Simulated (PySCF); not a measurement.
C₅H₁₃B₂F.
Cartesian coordinates in Å at the PBE0-D3(BJ)/def2-SVP level; atoms count from 1:
```xyz
21
C5H13B2F angstrom
C     -2.271    0.843    0.645
C     -1.479   -0.411    0.307
C     -0.476   -0.207   -0.826
C      0.202   -1.532   -1.227
B      0.740    0.750   -0.543
C      1.331    1.017    0.883
B      2.562    0.076    1.030
F      2.446   -1.046    1.734
H     -1.610    1.667    0.960
H     -2.843    1.198   -0.227
H     -2.988    0.665    1.462
H     -2.178   -1.221    0.035
H     -0.949   -0.774    1.206
H     -1.014    0.163   -1.718
H      0.921   -1.404   -2.052
H      0.742   -1.983   -0.377
H     -0.550   -2.268   -1.556
H      1.338    1.199   -1.501
H      0.615    0.844    1.698
H      1.731    2.047    0.892
H      3.640    0.279    0.517
```

All values: PBE0/def2-SVPD (PySCF, non-relativistic), on one gas-phase PBE0-D3(BJ)/def2-SVP geometry that isn't relaxed in the solvent. The solvent is an IEF-PCM continuum (van der Waals radii × 1.2). The model holds no explicit solvent molecules, cavitation or dispersion.

Gas phase at PBE0/def2-SVPD: HOMO -8.18 eV, LUMO -1.47 eV, dipole 1.14 D.

Question: What does the continuum do to the energy, the frontier levels and the dipole at PBE0/def2-SVPD in chloroform and water?

Answer: 
| solvent | ε | E(solvent) − E(gas) (kcal/mol) | polarisation term (kcal/mol) | distortion of the solute (kcal/mol) | HOMO (eV) | LUMO (eV) | dipole (D) |
| --- | --- | --- | --- | --- | --- | --- | --- |
| chloroform | 4.711 | -1.38 | -1.47 | 0.09 | -8.04 | -1.35 | 1.32 |
| water | 78.36 | -1.93 | -2.13 | 0.20 | -8.00 | -1.32 | 1.40 |

The first energy column is the sum of the next two and covers electrostatics alone. From chloroform to water the lowering changes by a factor 1.40, Onsager's factor (ε − 1)/(2ε + 1) by 1.38 and ε itself by 16.6.

Question: Which radius a makes the point-dipole formula ΔE = −[(ε − 1)/(2ε + 1)]·μ²/a³ give the value in water, with the gas-phase dipole?

Answer: μ = 0.447 au and |ΔE| = 0.00308 Eh give a = 1.68 Å; the farthest nucleus lies 3.68 Å from the centroid of the nuclei, so such a sphere wouldn't even hold the nuclei. The formula assumes a rigid point dipole at the centre of a sphere.

Question: Give the dipole vector in the frame of the coordinates (D, pointing from negative to positive charge), gas and water.

Answer: Gas (-0.79, 0.75, -0.31), solvent (-0.94, 0.98, -0.32). Its length changes by +23 % and its direction by 4°.

Question: How does the static polarisability (PBE0/def2-SVPD, frozen core, with the continuum's full static response) change?

Answer: 
```csv
medium,isotropic (au),principal values (au),⟨r²⟩ of the electrons (bohr²)
gas,89.2,"82.0, 88.5, 97.1",1258.5
chloroform,109.3,"103.4, 108.6, 115.8",1258.7
water,120.2,"116.7, 118.9, 124.8",1258.8
```

The isotropic value in water is 1.35 times the gas-phase one; no cavity-field correction is applied. ⟨r²⟩ is taken about the centre of nuclear charge.

Time and hardware: 3 timed runs behind this (TDDFT PBE0/def2-SVPD; inputs of 21 atoms) took 89 s to 1.7 min of wall time each, on one thread of Intel Xeon at 2.7 GHz. The hosts were shared with other jobs.
